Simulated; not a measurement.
C2H3ClF2Si (`C=C[Si](F)(F)Cl`), charge 0, multiplicity 1.

Task: Give a relaxed structure at PBE0-D4/def2-TZVP. (Estimate.)

Result: The calculation gave: 
Z-matrix (Å, degrees):
```
Si
C 1 1.828
F 1 1.581 2 111.6
F 1 1.581 2 109.9 3 -118.7
Cl 1 2.027 2 112.5 3 120.4
C 2 1.330 1 122.0 3 119.8
H 2 1.088 1 118.8 3 -60.8
H 6 1.086 2 121.8 1 -0.3
H 6 1.086 2 121.8 1 179.7
```
This is one stationary point; other conformers may exist.

Wall-clock times of runs on this molecule (9 atoms): PBE0-D4/def2-TZVP relaxation, 34 s; PBE0-D4/def2-TZVP vibrational analysis, 2.5 min. They ran on 4 threads (processor not recorded). The program was a development build.
